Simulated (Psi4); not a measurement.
C2H5Be (SMILES [Be+][CH2]C), charge +1, singlet, at a GFN2-xTB geometry (such geometries of metal compounds can be far from the true shape).

Here is a job for Psi4.
```
memory 2 GB

molecule mol {
1 1
Be    1.252438    1.078286    1.027381
C     0.443726   -0.094257    0.159061
C    -0.930215   -0.255169   -0.528262
H     0.515356   -0.967602    0.851500
H     1.187142   -0.325079   -0.641807
H    -1.069288    0.482142   -1.310036
H    -1.741374   -0.160669    0.183938
H    -0.982659   -1.245378   -0.977912
}

set {
  basis def2-svp
  reference rks
}

energy('r2scan')
print_variables()
```

Question: What does this run give for the nuclear repulsion energy, total energy, number of basis functions?

Answer: 
| Item | Result |
|---|---|
| nuclear repulsion energy | 52.2026 Eh |
| total energy | -93.4646 Eh |
| number of basis functions | 62 |

Question: Roughly what does it cost on one core?

Answer: around 15 core-seconds (rough).
